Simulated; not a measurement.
Basis sets compared for Au(CO)I (AuCIO). The state is a singlet with charge 0. Geometry PBE0-D4/def2-SVP. The program on 2 threads of Intel Xeon Platinum 8375C on a shared host; times are rough, and most runs start from earlier orbitals.

```
atom   x (Å)   y (Å)   z (Å)
 Au1  -0.603   0.073  -0.037
  C2   1.306  -0.159   0.081
  O3   2.427  -0.295   0.150
  I4  -3.131   0.381  -0.195
```

In the def2 sets Au, I take a core potential; there is no spin–orbit coupling.

Binding counts from free atoms (Au doublet, C triplet, O triplet, I doublet) in the same basis, without a counterpoise term.

| level | functions | energy (Eh) | HOMO (eV) | LUMO (eV) | binding per atom (eV) | wall time |
| --- | --- | --- | --- | --- | --- | --- |
| PBE-D4/def2-SVP | 86 | -546.6653 | -6.12 | -3.21 | 4.11 | 1.5 s |
| PBE-D4/def2-TZVP | 152 | -546.8199 | -6.24 | -3.26 | 4.10 | 2.4 s |
| PBE0-D4/def2-SVP | 86 | -546.6339 | -7.08 | -2.41 | 3.86 | 2.4 s |
| PBE0-D4/def2-TZVP (with forces) | 152 | -546.7886 | -7.18 | -2.42 | 3.87 | 4.1 s |

Problem. Estimate the rows for PBE0-D4/def2-QZVPP.

Solution. 
```tsv
level	functions	energy (Eh)	HOMO (eV)	LUMO (eV)	binding per atom (eV)	wall time
PBE0-D4/def2-QZVPP	284	-546.7994	-7.21	-2.44	3.90	8.5 s
```
